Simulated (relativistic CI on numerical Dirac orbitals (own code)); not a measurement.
**Electric-dipole transitions in Rn XXV**

Computed by Dirac-Coulomb-Breit CI, KLI orbitals optimised for each configuration, a model potential for QED, unscaled Slater integrals (own radial code, finite nucleus).

CI space (outside the closed core [Kr] 4d10): 4f14.5s2, 4f14.5s.5p, 4f14.5s.5d, 4f13.5s2.5p, 4f14.5s.5f, 4f14.5p.5d, 4f14.5s.5g, 4f13.5s2.5d, 4f14.5p2, 4f13.5p3, 4f13.5p2.5d, 4f14.5d2, 4f13.5p.5d2, 4f13.5d3, 4f14.5f2, 4f13.5p.5f2, 4f13.5d.5f2. Double excitations out of closed p, d and f shells are left out; levels of such configurations are missing from the list, as are those of other unlisted configurations, and high levels can miss mixing partners.

```tsv
λ vac (Å)	Lower	Upper	A (s⁻¹)	gf	Branching (%)
45.643	4f14.5s2 1S_0 [1]	4f13.5s2.5d 1P°_1 [44]	9.49e+11	8.89e-01	71.1
89.760	4f13.5s2.5p 3G_3 [9]	4f13.5s2.5d 3G°_3 [40]	2.23e+11	1.89e+00	47.2
89.928	4f13.5s2.5p 3D_3 [7]	4f13.5s2.5d 3G°_4 [34]	1.97e+11	2.15e+00	37.9
90.248	4f13.5s2.5p 3G_4 [8]	4f13.5s2.5d 3G°_4 [34]	2.80e+11	3.08e+00	53.9
90.348	4f13.5s2.5p 3D_3 [7]	4f13.5s2.5d 3F°_3 [33]	3.69e+11	3.16e+00	71.0
90.506	4f13.5s2.5p 3F_2 [10]	4f13.5s2.5d 3G°_3 [40]	1.72e+11	1.47e+00	36.2
90.857	4f14.5p.5d 3F°_2 [27]	4f14.5d2 3F_2 [99]	4.63e+11	2.86e+00	49.8
91.148	4f14.5s.5p 3P°_0 [2]	4f14.5s.5d 3D_1 [21]	3.11e+11	1.16e+00	62.0
91.343	4f13.5s2.5p 3G_3 [9]	4f13.5s2.5d 3H°_4 [36]	4.69e+11	5.28e+00	92.4
91.485	4f13.5s2.5p 3F_2 [10]	4f13.5s2.5d 3F°_2 [38]	2.95e+11	1.85e+00	63.9
91.497	4f13.5s2.5p 3G_4 [8]	4f13.5s2.5d 3H°_5 [32]	4.79e+11	6.62e+00	93.9
92.110	4f13.5s2.5p 3D_3 [7]	4f13.5s2.5d 3P°_2 [31]	4.71e+11	3.00e+00	93.9
92.807	4f14.5p2 3P_0 [6]	4f14.5p.5d 3D°_1 [28]	6.03e+11	2.33e+00	89.2
93.004	4f14.5s.5p 3P°_1 [3]	4f14.5s.5d 3D_2 [22]	4.91e+11	3.18e+00	98.0
93.571	4f14.5p.5d 3F°_3 [29]	4f14.5d2 1G_4 [113]	2.66e+11	3.15e+00	45.0
94.361	4f14.5p2 3P_1 [11]	4f14.5p.5d 3D°_2 [51]	2.34e+11	1.56e+00	38.9
94.582	4f14.5p2 1D_2 [12]	4f14.5p.5d 3F°_3 [53]	4.19e+11	3.93e+00	85.9
94.942	4f14.5p2 1D_2 [12]	4f14.5p.5d 3D°_2 [51]	2.48e+11	1.68e+00	41.3
108.59	4f14.5s.5d 3D_1 [21]	4f14.5s.5f 3F°_2 [66]	4.67e+11	4.13e+00	85.0
108.87	4f14.5s.5d 3D_2 [22]	4f14.5s.5f 3F°_3 [67]	4.26e+11	5.30e+00	74.8
114.10	4f14.5s.5d 3D_3 [23]	4f14.5s.5f 3F°_4 [68]	5.85e+11	1.03e+01	99.9
117.96	4f14.5s.5d 1D_2 [26]	4f14.5s.5f 1F°_3 [70]	6.58e+11	9.60e+00	78.8
119.08	4f14.5s.5p 3P°_0 [2]	4f14.5p2 3P_1 [11]	1.33e+11	8.50e-01	57.0
120.15	4f14.5s2 1S_0 [1]	4f14.5s.5p 1P°_1 [5]	2.89e+11	1.87e+00	100.0
121.78	4f13.5s2.5p 3G_5 [13]	4f13.5s2.5d 3G°_5 [43]	8.34e+10	2.04e+00	31.7
122.33	4f14.5s.5p 1P°_1 [5]	4f14.5s.5d 1D_2 [26]	4.65e+11	5.22e+00	82.9
122.90	4f14.5s.5p 3P°_1 [3]	4f14.5p2 1D_2 [12]	1.06e+11	1.20e+00	79.7
123.96	4f13.5s2.5p 1F_3 [15]	4f13.5s2.5d 1F°_3 [42]	1.32e+11	2.12e+00	42.0
124.14	4f13.5s2.5p 1F_3 [15]	4f13.5s2.5d 3F°_4 [41]	1.25e+11	2.59e+00	47.0
124.23	4f13.5s2.5p 3F_2 [19]	4f13.5s2.5d 3F°_3 [49]	1.34e+11	2.17e+00	51.5
124.25	4f14.5p2 3P_2 [24]	4f14.5p.5d 3P°_2 [62]	3.30e+11	3.82e+00	77.7
124.54	4f14.5s.5p 3P°_2 [4]	4f14.5p2 3P_2 [24]	1.80e+11	2.09e+00	95.1
124.73	4f14.5s.5p 3P°_2 [4]	4f14.5s.5d 3D_3 [23]	2.51e+11	4.09e+00	100.0
124.85	4f13.5s2.5p 3F_3 [20]	4f13.5s2.5d 3G°_4 [50]	1.86e+11	3.91e+00	70.5
124.91	4f13.5s2.5p 3G_5 [13]	4f13.5s2.5d 3H°_6 [37]	2.58e+11	7.83e+00	100.0
124.94	4f13.5s2.5p 3G_4 [18]	4f13.5s2.5d 3H°_5 [47]	2.56e+11	6.60e+00	99.4
125.13	4f13.5s2.5p 3F_4 [16]	4f13.5s2.5d 3G°_5 [43]	1.78e+11	4.60e+00	67.7
125.59	4f13.5s2.5p 3F_4 [16]	4f13.5s2.5d 3F°_4 [41]	1.18e+11	2.51e+00	44.6
127.78	4f14.5p.5d 3F°_3 [53]	4f14.5d2 1G_4 [113]	2.78e+11	6.13e+00	47.0
128.13	4f14.5p2 3P_1 [11]	4f14.5p.5d 3P°_2 [30]	1.98e+11	2.43e+00	74.0
129.67	4f14.5p2 1D_2 [12]	4f14.5p.5d 3F°_3 [29]	1.36e+11	2.40e+00	83.1
132.55	4f14.5p.5d 3D°_3 [65]	4f14.5d2 3F_4 [125]	3.15e+11	7.46e+00	73.9
139.05	4f14.5s.5f 3F°_3 [67]	4f14.5s.5g 3G_4 [129]	2.52e+11	6.56e+00	87.3
141.56	4f14.5s.5f 3F°_4 [68]	4f14.5s.5g 3G_5 [128]	2.42e+11	8.01e+00	86.7
147.64	4f14.5s.5f 1F°_3 [70]	4f14.5s.5g 1G_4 [134]	2.48e+11	7.31e+00	88.7
```

Terms are leading LS components. Brackets give the number of a level in order of energy, since labels repeat. The list gives strong lines, with weight on those to low levels, without lines whose two gauges differ by over a factor of 2.5, among the lowest 200 of 3180 levels, so that lines to higher ones, which can be the strongest, are missing. Levels whose partners in the same complex of configurations lie outside the list can be far off, and so can their lines. Rates are taken at the computed energies, electric ones in the length gauge.

At this charge energies of transitions that change n are usually good to better than 1 %, and those within a shell (Δn = 0) to a few per cent.

LS names give the leading component of a level, which can be under half, so a name can repeat, a term be missing and a line seem to break the LS rules.

Cost: the run behind this needed 2.5 s on one thread of Arm Neoverse V2. The host was shared, so the time is rough.
